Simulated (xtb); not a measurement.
C2Cl2O2Pt (SMILES [O+]#[C-]->[Pt]([Cl])([Cl])<-[C-]#[O+]), singlet, at a GFN2-xTB geometry (such geometries of metal compounds can be far from the true shape).

xtb was given this input:
```
$ xtb mol.xyz --gfn 0 --alpb chcl3 --json

# file mol.xyz
7

Pt     0.00000000     0.00000000    -0.00000000
Cl     2.12263974    -0.92553606     0.00158690
Cl    -2.12263974     0.92553606    -0.00158690
O      1.14019065     2.79347552     0.02902722
C      0.72643614     1.74604345     0.01820497
O     -1.14019065    -2.79347552    -0.02902722
C     -0.72643614    -1.74604345    -0.01820497
```

**Question.** Give the partial charges in atom order at the level GFN0-xTB with ALPB(chcl3) run with xtb.

**Answer.** Pt1 0.56, Cl2 -0.14, Cl3 -0.14, O4 -0.30, C5 0.16, O6 -0.30, C7 0.16

**Question.** Estimate the total energy that GFN0-xTB with ALPB(chcl3) returns for this input.

**Answer.** -23.6730 Eh

**Question.** Estimate the HOMO-LUMO gap that GFN0-xTB with ALPB(chcl3) returns for this input.

**Answer.** 3.23 eV
